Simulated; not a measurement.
# MP2, SCS-MP2 and SOS-MP2 from spin components

System: iminoborane (H₂BN), singlet, at a GFN2-xTB geometry. Level: the program with MP2/def2-TZVP. Sums are taken with unrounded values, so a last digit can differ.

Input for the program:
Input:
```yaml
crystal:
  periodic: [false, false, false]
  atoms:
    - {symbol: B, position_ang: [0.69743449, 0.01758553, 0.01585591]}
    - {symbol: N, position_ang: [-0.54198802, -0.01075454, -0.01043728]}
    - {symbol: H, position_ang: [1.83680038, 0.04037551, 0.03791482]}
    - {symbol: H, position_ang: [-1.53005672, -0.05302143, -0.04413341]}
basis:
  gaussian:
    orbitals: def2-TZVP
magnetization: {spin_polarized: false}
correlation: {method: mp2}
```

It gave an SCF energy of -80.327751 Eh, a same-spin correlation energy of -0.069895 Eh and an opposite-spin one of -0.228952 Eh.

Question: Work out the MP2, SCS-MP2 (6/5 and 1/3) and SOS-MP2 (1.3 and 0) correlation and total energies.

Answer: MP2: -0.228952 + (-0.069895) = -0.298848 Eh, total -80.626598 Eh, as the program printed. SCS-MP2: 1.2 × (-0.228952) + (-0.069895)/3 = -0.298041 Eh, total -80.625792 Eh. SOS-MP2: 1.3 × (-0.228952) = -0.297638 Eh, total -80.625389 Eh. Opposite spins carry 77 % of the MP2 correlation; same-spin pairs are already kept apart by exchange.
